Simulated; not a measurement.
Program: an electronic-structure code. Geometries: PBE0-D4/def2-TZVP. ΔE: electronic, gas phase. CCSD(T)/CBS is the MP2 limit (def2-TZVPP, def2-QZVPP) plus CCSD(T) − MP2 in def2-TZVPP, frozen cores. This one scheme is used for every species. DFT in def2-TZVPP. Elements past krypton have def2 core potentials. For In outer-core shells are correlated without core-valence functions, which leaves a few kJ/mol of doubt a bond. One conformer a species, not always the lowest.

`[CH3][In]([OH])[Cl]` + NH₃ → `[CH3][In]([NH2])[OH]` + HCl  (ligand exchange at the In–Cl bond)

`[CH3][In]([OH])[Cl]`:

```xyz
8

C     0.970    0.938    0.225
In   -0.318   -0.753    0.074
O    -2.070   -0.932   -0.827
Cl    0.214   -2.805    1.034
H     0.412    1.792    0.610
H     1.792    0.699    0.897
H     1.361    1.183   -0.762
H    -2.363   -0.122   -1.252
```

NH₃:

Z-matrix (Å, degrees):
```
N
H 1 1.013
H 1 1.013 2 107.1
H 1 1.013 2 107.1 3 -114.5
```

`[CH3][In]([NH2])[OH]`:

Z-matrix (Å, degrees):
```
C
In 1 2.128
H 1 1.089 2 109.1
H 1 1.090 2 110.3 3 120.5
H 1 1.090 2 109.9 3 -119.6
N 2 2.021 1 130.5 3 -161.1
O 2 1.997 1 117.3 3 12.9
H 6 1.009 2 118.6 1 -162.7
H 6 1.009 2 119.4 1 -24.9
H 7 0.959 2 113.5 1 -176.6
```

HCl:

```xyz
2

Cl   -0.346   -0.507    0.179
H     0.346    0.507   -0.179
```

(1) Is it downhill or uphill in electronic energy at CCSD(T)/CBS, and by how much? (Best estimate.)

(2) What do these levels give: r2SCAN0-D4, BHLYP-D4, PBE0, r2SCANh, LC-ωPBE, HF/def2-QZVPP? (Estimate.)

Largest T1 diagnostic among the species: 0.015.

Answers

(1) Computed: Uphill: ΔE = +26.4 kcal/mol.

(2) The program gave: r2SCAN0-D4 29.1, BHLYP-D4 29.4, PBE0 28.3, r2SCANh 28.7, LC-ωPBE 26.7, HF/def2-QZVPP 31.6 kcal/mol.

In def2-TZVPP, CCSD(T) changes the Hartree–Fock value by −5.6 kcal/mol (the triples alone add −0.4 kcal/mol) and MP2 changes it by −5.4 kcal/mol. From BLYP to BHLYP (50 % exact exchange), in def2-TZVPP and without D4, ΔE moves by +2.1 kcal/mol. At CCSD(T), def2-SVP lies +1.7 kcal/mol from the extrapolated value and def2-TZVPP −0.3 kcal/mol.

Wall times of runs on species here (2 to 10 atoms): PBE0-D4/def2-TZVPP single point (4 runs), 0.2 to 1.8 s each on 2 to 4 threads; BHLYP-D4/def2-TZVPP single point (4 runs), 0.25 to 1.9 s each on 2 to 4 threads; LC-wPBE/def2-TZVPP single point (2 runs), 0.75 to 1.7 s each on 2 to 4 threads; PBE0-D4/def2-TZVP relaxation (4 runs), 0.65 to 20 s each on 2 to 4 threads; MP2/def2-QZVPP single point (2 runs), 4.8 to 11 s each on 4 threads; PBE0-D4/def2-TZVP vibrational analysis (4 runs), 1.5 to 89 s each on 2 to 4 threads. They ran on various AMD EPYC and Arm Neoverse processors (where recorded). Some hosts were shared, and the program was a development build.
